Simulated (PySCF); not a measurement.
## Levels of At(74+) from EOM-EA-GCCSD

Reference: closed-shell At(75+), [Ne]; one electron is added. Calculated with PySCF 2.14, two-component X2C-1e with screened spin-orbit coupling, an even-tempered Gaussian basis (16 s from 16 bohr⁻², ratio 2.6; 14 p from 21 bohr⁻², ratio 2.6; 6 d from 21 bohr⁻², ratio 2.8; 3 f from 440 bohr⁻², ratio 2.8); frozen 1s2; the 50 highest virtual spinors dropped; of the others 52 kept and the rest restored at second order. No Breit or QED terms. Binding energies in eV.

```json
{"level": "3s1/2", "Koopmans": "10004.3", "second order": "10005.2", "EOM-CCSD": "10005.2"}
{"level": "3p1/2", "Koopmans": "9804.1", "second order": "9805.3", "EOM-CCSD": "9805.3"}
{"level": "3p3/2", "Koopmans": "9071.4", "second order": "9072.3", "EOM-CCSD": "9072.3"}
{"level": "3d3/2", "Koopmans": "8844.7", "second order": "8845.5", "EOM-CCSD": "8845.5"}
{"level": "3d5/2", "Koopmans": "8683.8", "second order": "8684.5", "EOM-CCSD": "8684.5"}
```

Electric-dipole lines between these computed levels:

| lower | upper | ΔE (eV) | vacuum wavelength (nm) |
| --- | --- | --- | --- |
| 3s1/2 | 3p1/2 | 199.96 | 6.201 |
| 3s1/2 | 3p3/2 | 932.91 | 1.329 |
| 3p1/2 | 3d3/2 | 959.73 | 1.292 |
| 3p3/2 | 3d3/2 | 226.77 | 5.467 |
| 3p3/2 | 3d5/2 | 387.83 | 3.197 |

For comparison, the ionisation energy of At(74+) is 9990 ± 90 eV (theoretical estimate listed by NIST; NIST Atomic Spectra Database, ionization energies).

Only part of the computed levels is shown.
